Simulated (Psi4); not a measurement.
# MP2, SCS-MP2 and SOS-MP2 from spin components

System: C2H4NO, charge -1, singlet, geometry from GFN2-xTB (acetamide deprotonated at nitrogen, in the gas phase; def2-SVP lacks the diffuse functions that anions need for accurate energies). Level: MP2/def2-SVP (Psi4). Sums are taken with unrounded values, so a last digit can differ.

Input for Psi4:
```
memory 2 GB

molecule mol {
-1 1
  O     0.441030    1.197487    0.476810
  C     0.161636    0.062017    0.020882
  N     0.951994   -0.887731   -0.386614
  C    -1.335458   -0.321731   -0.096760
  H    -1.850846    0.400130   -0.732209
  H    -1.430953   -1.318667   -0.521020
  H    -1.798838   -0.296964    0.890819
  H     1.931371   -0.591985   -0.290499
}

set basis def2-svp
set reference rhf
set freeze_core true

energy('mp2')
print_variables()
```

It gave an SCF energy of -207.205515 Eh, a same-spin correlation energy of -0.161044 Eh and an opposite-spin one of -0.464059 Eh.

**Question.** Work out the MP2, SCS-MP2 (6/5 and 1/3) and SOS-MP2 (1.3 and 0) correlation and total energies.

**Answer.** MP2: -0.464059 + (-0.161044) = -0.625103 Eh, total -207.830618 Eh, as the program printed. SCS-MP2: 1.2 × (-0.464059) + (-0.161044)/3 = -0.610552 Eh, total -207.816067 Eh. SOS-MP2: 1.3 × (-0.464059) = -0.603276 Eh, total -207.808791 Eh. Opposite spins carry 74 % of the MP2 correlation; same-spin pairs are already kept apart by exchange.
